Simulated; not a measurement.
All-electron atom: Ne II in [He] 2s1.75 2p5 3s0.25 (fractional occupations, a model configuration). Method: scalar-relativistic Kohn-Sham, PW91, spin-polarised, spherical densities, finite nucleus; open shells are filled with parallel spins first; Fermi nuclear charge, rms radius 3.0055 fm; computed with a radial shooting solver on a logarithmic mesh with Libxc functionals.

Normalised radial functions P(r) = r R(r), r in bohr:

| r | 1s up | 2p up |
|---|---|---|
| 0.01342 | 0.7177 | 0.0054 |
| 0.01706 | 0.8792 | 0.0085 |
| 0.02186 | 1.0732 | 0.0137 |
| 0.02801 | 1.2926 | 0.0217 |
| 0.0359 | 1.5304 | 0.0343 |
| 0.04563 | 1.7652 | 0.0528 |
| 0.05848 | 1.9911 | 0.0815 |
| 0.07494 | 2.1687 | 0.1238 |
| 0.09526 | 2.2587 | 0.1820 |
| 0.1221 | 2.2299 | 0.2646 |
| 0.1564 | 2.0520 | 0.3734 |
| 0.1989 | 1.7402 | 0.5032 |
| 0.2548 | 1.3152 | 0.6562 |
| 0.3266 | 0.8642 | 0.8123 |
| 0.4185 | 0.4765 | 0.9459 |
| 0.532 | 0.2170 | 1.0221 |
| 0.6817 | 0.0732 | 1.0172 |
| 0.8736 | 0.0174 | 0.9177 |
| 1.111 | 0.0028 | 0.7468 |
| 1.423 | 0.0003 | 0.5312 |
| 1.824 | 0.0000 | 0.3237 |
| 2.318 | 0.0000 | 0.1679 |
| 2.971 | 0.0000 | 0.0675 |
| 3.807 | 0.0000 | 0.0201 |
| 4.879 | 0.0000 | 0.0041 |
| 6.202 | 0.0000 | 0.0006 |
| 7.948 | 0.0000 | 0.0000 |
| 10.18 | 0.0000 | 0.0000 |

1s up: eigenvalue -858.61 eV, 0 radial nodes, <r> = 0.158 bohr, 90 % of the charge inside 0.283 bohr. 2p up: eigenvalue -36.717 eV, 0 radial nodes, <r> = 0.858 bohr, 90 % of the charge inside 1.47 bohr.

The run behind this needed 0.16 s on one thread (processor not recorded).
